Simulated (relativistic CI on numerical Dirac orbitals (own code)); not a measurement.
## Rg LXX: sensitivity of the levels to the model

Base calculation: Dirac-Coulomb-Breit CI, separate exchange-only KLI orbitals for each configuration, QED by a radiative potential, unscaled Slater integrals.

Configurations in the expansion (outside the closed core [Ar] 3d10): 4s2.4p6.4d6, 4s2.4p6.4d5.4f, 4s2.4p5.4d7, 4s2.4p4.4d8, 4s.4p6.4d7, 4s.4p6.4d6.4f, 4p6.4d8, 4s2.4p6.4d5.5s, 4s.4p5.4d8, 4s2.4p6.4d4.5s2, 4s2.4p6.4d5.5d, 4s2.4p4.4d7.5s, 4s2.4p6.4d5.6s, 4s.4p6.4d6.5s, 4s.4p6.4d5.5s2, 4p6.4d7.5s. Levels of other configurations are missing.

The lowest level and the first level of each name with at least 55 % of one term (blank where a level has no safe partner in the second run):

| Level | Base (eV) | Shift (eV) |
| --- | --- | --- |
| 4s2.4p6.4d6 3F_4 | 0.000 | 0.000 |
| 4s2.4p6.4d6 3P_0 | 19.588 | +0.004 |
| 4s2.4p6.4d6 3G_5 | 149.728 | -0.269 |
| 4s2.4p6.4d6 3H_6 | 150.170 | -0.269 |
| 4s2.4p6.4d6 3P_1 | 165.634 | -0.265 |
| 4s2.4p6.4d6 3F_3 | 166.617 | -0.265 |
| 4s2.4p6.4d6 5D_2 | 289.920 | -0.536 |
| 4s2.4p6.4d6 5D_0 | 291.353 | -0.535 |
| 4s2.4p6.4d6 3H_5 | 297.862 | -0.536 |
| 4s2.4p6.4d6 1I_6 | 300.557 | -0.537 |
| 4s2.4p6.4d6 1S_0 | 341.667 | -0.527 |
| 4s2.4p5.4d7 3P°_0 | 466.461 | +1.390 |

At this charge energies of transitions that change n are usually good to better than 1 %, and those within a shell (Δn = 0) to a few per cent.

(1) One thing was changed in a second run, which moved the levels as shown. Which?
A. Breit term removed
B. QED terms removed
C. configuration mixing switched off

Results:

(1) B. QED terms removed. QED shifts follow the density of s (and p1/2) electrons at the nucleus, so configurations move by their count of such electrons; where none moves, the smaller shifts of p3/2 electrons and of j = l + 1/2 against j = l − 1/2 set the pattern.

LS names give the leading component of a level, which can be under half, so a name can repeat, a term be missing and a line seem to break the LS rules.

Run times: of two timed runs behind this, the shorter needed 1.3 s of wall time and the longer 1.7 s, on one thread (processor not recorded).
